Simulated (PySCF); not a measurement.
PySCF was given this input:
```python
from pyscf import gto, scf, dft

mol = gto.M(
    atom='''
Si    0.04227581    0.17410565    0.35767998
C    -0.94677323    1.32330318   -0.79306653
C     1.75998590   -0.15337865   -0.39419538
C    -0.88714883   -1.47441790    0.56171541
H     0.19817869    0.81616493    1.67671672
H    -1.08207267    0.88244973   -1.77698739
H    -1.93349276    1.53106784   -0.39013129
H    -0.44225768    2.27526120   -0.92863343
H     2.35085242   -0.80627152    0.24121477
H     1.68499224   -0.62713212   -1.36922950
H     2.31726365    0.76979478   -0.52198718
H    -1.02111986   -1.97760373   -0.39202130
H    -1.87270611   -1.32118853    0.99105908
H    -0.34788226   -2.15306147    1.21575889
''',
    basis='def2-tzvpd',
    verbose=4,
)

mf = dft.RKS(mol)
mf.xc = 'pbe0'
mf = mf.density_fit(auxbasis='def2-universal-jkfit')
mf.kernel()
```

Task: What does this run give for the dipole moment, Mulliken (on the basis functions themselves) charges in atom order, HOMO energy, number of basis functions, nuclear repulsion energy?

Result: 
```
Quantity                                                                                                                                                                                             Value
------------------------------------------------------------------  --------------------------------------------------------------------------------------------------------------------------------------
dipole moment                                                                                                                                                                                       0.46 D
Mulliken (on the basis functions themselves) charges in atom order  Si1 0.07, C2 -0.61, C3 -0.61, C4 -0.61, H5 -0.04, H6 0.21, H7 0.20, H8 0.20, H9 0.20, H10 0.21, H11 0.20, H12 0.21, H13 0.20, H14 0.20
HOMO energy                                                                                                                                                                                       -8.49 eV
number of basis functions                                                                                                                                                                              244
nuclear repulsion energy                                                                                                                                                                       173.7673 Eh
```

Task: Roughly what does it cost on one core?

Result: very roughly 17 core-seconds.
